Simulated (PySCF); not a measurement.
How methods differ on the ionisation energy of Ra⁺

Ra⁺ [Rn] 7s1 (2S) → Ra²⁺ [Rn] (1S), as a difference of total energies. Computed with PySCF 2.14 in aug-cc-pwCVTZ-X2C (12s11p9d5f, 125 functions), with scalar relativity by spin-free X2C-1e. The calculations carry no spin-orbit coupling.

| method | ionisation energy (eV) | error (eV) |
| --- | --- | --- |
| UHF | 9.434 | -0.713 |
| TPSS | 9.960 | -0.187 |
| B3LYP | 10.306 | +0.159 |

Reference: 10.147 eV (measured; NIST Atomic Spectra Database, ionization energies).
